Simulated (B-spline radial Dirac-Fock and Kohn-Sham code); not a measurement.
Cf⁶⁺: non-radiative channels of the K vacancy

System: californium as Cf⁶⁺, configuration [Rn] 5f6.

Level of theory: one-electron (LDA, Dirac) transition rates at Dirac-Fock energies; a radial atomic solver. Kinetic energies are configuration averages from the vacuum level; the two-hole energies are estimated from single-hole states. The rates lack the Breit term, which in heavy atoms raises K-L1L1 and K-L1L2.

| transition | kinetic energy (eV) | width (meV) | share (%) |
| --- | --- | --- | --- |
| K-L1L1 | 82439.3 | 250 | 10.8 |
| K-L1L2 | 83353.2 | 417 | 18.0 |
| K-L2L2 | 84150.4 | 22.8 | 1.0 |
| K-L1L3 | 88606.1 | 185 | 8.0 |
| K-L2L3 | 89447.1 | 394 | 17.0 |
| K-L3L3 | 94689.3 | 114 | 4.9 |
| K-L1M1 | 101907.1 | 104 | 4.5 |
| K-L1M2 | 102299.6 | 98.9 | 4.3 |
| K-L2M1 | 102804.6 | 69.4 | 3.0 |
| K-L1M3 | 103551.7 | 47.1 | 2.0 |
| K-L2M3 | 104455.2 | 85.0 | 3.7 |
| K-L1N1 | 106929.4 | 28.1 | 1.2 |
| K-L1N2 | 107116.1 | 26.9 | 1.2 |
| K-L1N3 | 107458.0 | 12.9 | 0.6 |
| K-L2N1 | 107838.1 | 17.8 | 0.8 |
| K-L3M1 | 108014.5 | 29.3 | 1.3 |
| K-L2N3 | 108368.1 | 22.4 | 1.0 |
| K-L3M2 | 108413.4 | 70.8 | 3.1 |
| K-L3M3 | 109669.2 | 49.4 | 2.1 |
| K-L3M4 | 110285.6 | 12.6 | 0.5 |
| K-L3N2 | 113229.9 | 18.1 | 0.8 |
| K-L3N3 | 113572.7 | 13.0 | 0.6 |
| K-M1M2 | 121613.1 | 16.7 | 0.7 |
| K-M2M3 | 123250.2 | 15.6 | 0.7 |

The listed channels hold 92 % of the non-radiative rate. Summed by principal shells, of 2.31 eV in all: KLL 59.8 %, KLM 26.1 %, KLN 7.0 %, KMM 2.7 %, KLO 1.8 %, KMN 1.4 %.

Values without a named source are computed, but for edge energies of neutral atoms, which are taken from tables.
